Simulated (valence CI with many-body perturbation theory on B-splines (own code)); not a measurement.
Which ion has this spectrum?

A relativistic CI+MBPT calculation for an atom or ion with 14 electrons gives these levels (eV):

```csv
J,Parity,E,g
0,even,0.0,
1,even,2688.9,1.47
2,even,2701.6,1.13
2,odd,3014.5,1.45
1,odd,3048.5,1.02
2,odd,3053.3,0.75
1,odd,3146.2,0.91
1,even,3388.1,0.46
2,even,3401.7,1.07
2,odd,3589.7,1.26
3,odd,3594.6,1.08
3,even,3916.6,1.31
2,even,3942.5,1.03
2,even,5407.9,1.30
```

The energies are calculated, and their last digits are not significant.

Problem. Which is it?
A. Mt95+
B. Ds96+
C. Cn98+
D. Hs94+

Solution. B. Ds96+, ground level (3s^2 3p1/2^2) J=0.

Time and hardware: the run behind this took 84 s of wall time on one thread of Intel Xeon 6975P-C (Granite Rapids). The host was shared with other jobs, which can slow a run.
